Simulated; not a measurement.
Reactions of CH6NOSb (`NC[O][SbH2]`).

Calculated with an electronic-structure code (gas phase, PBE0-D4/def2-TZVP geometries, no zero-point term in ΔE). CBS: MP2 limit from def2 TZ/QZ plus the TZ coupled-cluster correction, frozen cores. This one scheme is used for every species. Functionals use def2-TZVPP. B3LYP here is the variant with VWN-RPA as its local correlation; programs differ in this. def2 core potentials past Kr. For Ge, Sb outer-core shells are correlated without core-valence functions, which leaves a few kJ/mol of doubt a bond. Scalar relativity is left out up to krypton. Each species was taken in one conformer, which may not be the lowest.

| reaction | CCSD(T)/CBS(def2) (kJ/mol) |
| --- | --- |
| `NC[O][SbH2]` + `C#[C][GeH2][SiH3]` → `C#[C][GeH2][SbH2]` + `NCO[SiH3]` | -119 |
| `NC[O][SbH2]` + `N=CS` → `NC/N=C/S` + `[OH][SbH2]` | -10 |
| `NC[O][SbH2]` + `[SiH3]OP` → `P[O][SbH2]` + `NCO[SiH3]` | ? |
| `NC[O][SbH2]` + `NBO` → `NBOCN` + `[OH][SbH2]` | 19 |
| `NC[O][SbH2]` + `CBS[SiH2]C` → `C[SiH2][S][SbH2]` + `CBOCN` | -94 |
| `NC[O][SbH2]` + `CB[SiH2]CC` → `CC[SiH2][SbH2]` + `CBOCN` | ? |

Fill in the missing values. (An estimate is asked.)

The calculation gave: `NC[O][SbH2]` + `[SiH3]OP` → `P[O][SbH2]` + `NCO[SiH3]`: +3.3 kJ/mol; `NC[O][SbH2]` + `CB[SiH2]CC` → `CC[SiH2][SbH2]` + `CBOCN`: -198.5 kJ/mol.

Largest T1 diagnostic: 0.015, for `P[O][SbH2]`.

Wall-clock times of runs on species here (5 to 16 atoms): PBE0-D4/def2-TZVPP single point (16 runs), 1.1 to 3.8 s each; CCSD(T)/def2-TZVPP single point (16 runs), 10 s to 12 min each. They ran on 2 to 4 threads of various AMD EPYC, Arm Neoverse and Intel Xeon processors (where recorded). Some hosts were shared, and the program was a development build.
